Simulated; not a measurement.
C2H9FInN, SMILES `[CH3][In-]([CH3])([NH3+])[F]`. The species carries charge 0 and has multiplicity 1. In: def2 effective core potential. All single points use the PBE0-D4/def2-TZVP geometry. It is one conformer, not always the lowest.

```xyz
14

C    -0.679    1.077    1.853
In    0.056    0.515   -0.082
C     1.950    0.320   -1.071
N    -0.933   -1.617   -0.421
F    -1.371    0.901   -1.465
H    -0.351    2.084    2.114
H    -1.770    1.062    1.838
H    -0.322    0.392    2.625
H     2.499    1.263   -1.046
H     1.781    0.048   -2.114
H     2.566   -0.445   -0.596
H    -1.463   -2.032    0.336
H    -0.384   -2.342   -0.866
H    -1.581   -1.226   -1.104
```

(1) What is the dipole moment at B3LYP/def2-TZVPP? (An estimate is asked.)

(2) And with PBE, r2SCAN, ωB97M-V? (Best estimate.)

(3) Give the Mulliken charges with B3LYP, r2SCAN, ωB97M-V in def2-TZVPP. (Estimate.)

Answers

(1) The calculation gave: 4.54 D, with components (0.74, -4.13, 1.73) D in this frame, pointing from negative to positive charge.

(2) The program gave: PBE 4.44 D, r2SCAN 4.53 D, ωB97M-V 4.54 D.

(3) The program gave:
```csv
atom,B3LYP,r2SCAN,ωB97M-V
C1,-0.60,-0.48,-0.63
In2,1.00,0.90,0.90
C3,-0.60,-0.49,-0.63
N4,-0.38,-0.38,-0.33
F5,-0.58,-0.58,-0.57
H6,0.11,0.09,0.13
H7,0.11,0.09,0.14
H8,0.10,0.07,0.12
H9,0.11,0.09,0.13
H10,0.11,0.09,0.14
H11,0.10,0.07,0.12
H12,0.17,0.17,0.15
H13,0.17,0.17,0.15
H14,0.19,0.20,0.18
```

B3LYP here is the variant with VWN-RPA as its local correlation; programs differ in this.

Wall-clock times of runs on this molecule (14 atoms): PBE0-D4/def2-TZVPP single point, 4.3 s; B97M-V/def2-TZVPP single point, 13 s; wB97M-V/def2-TZVPP single point, 16 s; PBE0-D4/def2-TZVP relaxation, 2.7 min; PBE0-D4/def2-TZVP vibrational analysis, 4.5 min. They ran on 4 threads of Arm Neoverse V2. The hosts were shared, and the program was a development build.
